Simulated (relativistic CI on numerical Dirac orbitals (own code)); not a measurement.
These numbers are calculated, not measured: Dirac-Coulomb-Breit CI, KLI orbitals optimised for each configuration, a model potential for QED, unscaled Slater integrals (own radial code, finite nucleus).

Configurations in the expansion (outside the closed core [Ar] 3d10): 4s²4p⁶4d², 4s²4p⁶4d4f, 4s²4p⁵4d³, 4s²4p⁵4d²4f, 4s4p⁶4d³, 4s4p⁶4d²4f, 4s²4p⁶4f5s, 4s²4p⁶4d5s, 4s²4p⁶4d5p, 4s²4p⁶4d5d, 4s²4p⁵4d²5s, 4s²4p⁶4d5f, 4s²4p⁶5s5p, 4s²4p⁶4d5g, 4s²4p⁶4d6s, 4s4p⁶4d²5s, 4s²4p⁶4f², 4s²4p⁵4f³, 4s4p⁶4f³, 4p⁶4d⁴, 4p⁵4d⁵, 4p⁵4d⁴4f, 4s²4p⁶4f5p, 4s²4p⁵4f²5p, 4s4p⁶4f²5p, 4s²4p⁶5s², 4s²4p⁵4f5s², 4s4p⁶4f5s², 4s²4p⁶5p², 4s²4p⁵4f5p², 4s4p⁶4f5p², 4s4p⁶4d5s², 4s4p⁵4d4f5s², 4p⁶4d4f5s². Double excitations out of closed p, d and f shells are left out; levels of such configurations are missing from the list, as are those of other unlisted configurations, and high levels can miss mixing partners. These lack a partner that the ground configuration has and come out too high: 4s²4p⁵4d²5s, 4s4p⁶4d²5s.

At this charge energies of transitions that change n are usually good to better than 1 %, and those within a shell (Δn = 0) to a few per cent.

Outline of the computed level scheme of Hs LXXI. Lowest level of each configuration: 4s²4p⁶4d² ³F2 at 0.000 eV; 4s²4p⁵4d³ ³D°2 at 294.446 eV; 4s²4p⁶4d4f ³H°4 at 472.927 eV.

Some strong electric-dipole decays among the lowest 45 levels: 4s²4p⁶4d4f ³G°3 → 4s²4p⁶4d² ³F2 (8.8e+12 s⁻¹); 4s²4p⁶4d4f ³D°1 → 4s²4p⁶4d² ³P0 (6.9e+12 s⁻¹); 4s²4p⁶4d4f ³F°2 → 4s²4p⁶4d² ³F2 (5.7e+12 s⁻¹); 4s²4p⁵4d³ ³D°1 → 4s²4p⁶4d² ³F2 (3.8e+12 s⁻¹); 4s²4p⁶4d4f ³D°1 → 4s²4p⁶4d² ³F2 (9.9e+11 s⁻¹); 4s²4p⁶4d4f ³F°3 → 4s²4p⁶4d² ³F2 (6.8e+11 s⁻¹); 4s²4p⁵4d³ ³G°3 → 4s²4p⁶4d² ³F2 (6.8e+11 s⁻¹); 4s²4p⁵4d³ ³F°2 → 4s²4p⁶4d² ³F2 (6.1e+11 s⁻¹).

LS names give the leading component of a level, which can be under half, so a name can repeat, a term be missing and a line seem to break the LS rules.

Time and hardware: the run behind this took 6 s on one thread of AMD EPYC 7R43 (Zen 3). The host was shared with other jobs, which can slow a run.
